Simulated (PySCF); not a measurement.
## Computed properties of SiH₃F, SMILES [SiH3]F

SiH3F, SMILES F[SiH3]. The structure is a stationary point at r2SCAN-D4/def2-TZVP. The values are those of a single conformer. All values are computed for the isolated molecule unless a solvent is named; none is compared with measurement here.

**Structure.** The optimised structure has C3v symmetry. All 9 harmonic modes at r2SCAN-D4/def2-TZVP (PySCF) are real, so it is a minimum.

**Vibrations.** The strongest infrared lines (harmonic, unscaled, degenerate partners summed) lie at 2249 cm⁻¹ (275 km/mol, H 96 %), 993 cm⁻¹ (201 km/mol, H 85 %, Si 14 %), 960 cm⁻¹ (167 km/mol, H 95 %). The softest mode is at 728 cm⁻¹ and the zero-point energy is 17.1 kcal/mol.

**Electronic structure.** CAM-B3LYP/def2-TZVPD (PySCF) places the frontier levels at -11.26 and 0.52 eV, a gap of 11.78 eV, and gives a dipole moment of 1.34 D and a mean polarisability of 28.5 bohr³.

**Excitations.** TDDFT-M06-2X/def2-TZVPD (PySCF) has S1 at 7.99 eV (155 nm, doubly degenerate, f = 0.007 for each partner, weak); the most intense of the 10 singlets computed lies at 10.09 eV (f = 0.49). Apart from S1, strengths of degenerate partners are summed. T1 (TDA) is at 7.60 eV. No vertical singlet excitation falls in the visible range (under 3.1 eV).

**NMR.** GIAO shifts at PBE0/pcSseg-2 (PySCF) (non-relativistic, atoms alike by connectivity averaged): ¹H at 5.4 ppm against TMS; ²⁹Si at -17.7 ppm against TMS; ¹⁹F at -246.1 ppm against CFCl3.
